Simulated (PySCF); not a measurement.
Cl$_{5}$Ta, charge -1, doublet, at a GFN2-xTB geometry (such geometries of metal compounds can be far from the true shape) (the multiplicity is a formal guess) (core potentials on Ta) (in this run its highest filled SCF level lies above zero, so its values depend strongly on the basis, on diffuse functions most of all); PySCF with DF-R2SCAN/def2-SV(P).

Starting point, a job that works:

The PySCF input:
```python
from pyscf import gto, scf, dft

mol = gto.M(
    atom='''
Ta    0.051447    0.042078   -0.036447
Cl    1.739074   -0.590138    1.590680
Cl   -1.619726    0.687750   -1.675230
Cl    0.075862    2.185137    0.776983
Cl    1.133469   -1.196055   -1.633701
Cl   -1.549601   -1.267380    1.097773
''',
    basis='def2-sv(p)',
    ecp={'Ta': 'def2-sv(p)'},
    charge=-1,
    spin=1,
    verbose=4,
)

mf = dft.UKS(mol)
mf.xc = 'r2scan'
mf = mf.density_fit(auxbasis='def2-universal-jkfit')
mf.kernel()
mf.analyze()
```

It converges to -2357.56849 Eh.

Edit:
```diff
     atom='''
-Ta    0.051447    0.042078   -0.036447
-Cl    1.739074   -0.590138    1.590680
-Cl   -1.619726    0.687750   -1.675230
-Cl    0.075862    2.185137    0.776983
-Cl    1.133469   -1.196055   -1.633701
-Cl   -1.549601   -1.267380    1.097773
+Ta    0.05144744    0.04207757   -0.03644656
+Cl    1.73907412   -0.59013818    1.59068050
+Cl   -1.61972561    0.68775034   -1.67522975
+Cl    0.07586183    2.18513661    0.77698286
+Cl    1.13346920   -1.19605508
+Cl   -1.54960089   -1.26737972    1.09777330
 ''',
```

Problem. What does the program do after this edit?

Solution. The z coordinate of atom 5 was lost. The program stops before any SCF cycle: `ValueError: Coordinates error in Cl    1.13346920   -1.19605508`.

Edit:
```diff
 ''',
-    basis='def2-sv(p)',
-    ecp={'Ta': 'def2-sv(p)'},
+    basis='de2f-sv(p)',
     charge=-1,
```

Problem. What does the program do after this edit?

Solution. The basis name is misspelt as de2f-sv(p). The program stops before any SCF cycle: `pyscf.lib.exceptions.BasisNotFoundError: de2f-sv(p)`.

Edit:
```diff
     spin=1,
+    unit='Bohr',
 )
```

Problem. Predict the outcome of the edited job.

Solution. unit='Bohr' was typed over coordinates in ångström. The run ends without an error, but with the wrong result: -2346.09666 Eh against -2357.56849 Eh for the correct input (11.47 Eh). Sign: nuclear repulsion 1263.25 Eh in place of 668.48 Eh.

Edit:
```diff
     charge=-1,
-    spin=1,
+    spin=3,
 )
```

Problem. What happens when this is run?

Solution. The spin was typed as 3, another state of the same parity. The run doesn't converge: `SCF not converged.`.
